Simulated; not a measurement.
The numbers below are computed, except where a source is named.
Correlation energies from several functionals, in hartree. Species: P [Ne] 3s2 3p3; Te4+ [Kr] 4d10 5s2; S4+ [Ne] 3s2. Level of theory: non-relativistic Kohn-Sham, exchange-only PBE, spin-polarised, spherical densities, point nucleus (a radial shooting solver on a logarithmic mesh with Libxc functionals). Every spin shell is full or empty, so the densities are truly spherical. Functionals are evaluated on that one density, not self-consistently.

| functional | P | Te4+ | S4+ |
|---|---|---|---|
| PW92 | -1.1114 | -4.7775 | -1.0297 |
| VWN5 | -1.1172 | -4.7984 | -1.0346 |
| PZ | -1.1067 | -4.7767 | -1.0278 |
| Wigner | -0.68780 | -2.5930 | -0.63339 |
| Chachiyo | -1.0890 | -4.7178 | -1.0127 |
| PBE | -0.52306 | -2.6440 | -0.44757 |
| PBEsol | -0.61438 | -2.9914 | -0.53246 |
| PW91 | -0.57448 | -2.8634 | -0.50078 |
| AM05 | -1.0056 | -4.4548 | -0.92795 |
| OP (B88) | -0.54225 | -2.4453 | -0.50210 |
| revTPSS | -0.54325 | -2.6755 | -0.46376 |
| SCAN | -0.52279 | -2.6389 | -0.45495 |
| r2SCAN | -0.52749 | -2.6543 | -0.45918 |
| B95 | -0.59946 | -3.2644 | -0.55399 |
| Tao-Mo | -0.47674 | -2.5584 | -0.40833 |

Timing: 3 timed runs behind this took 0.14 to 0.25 s of wall time each, on one thread (processor not recorded).
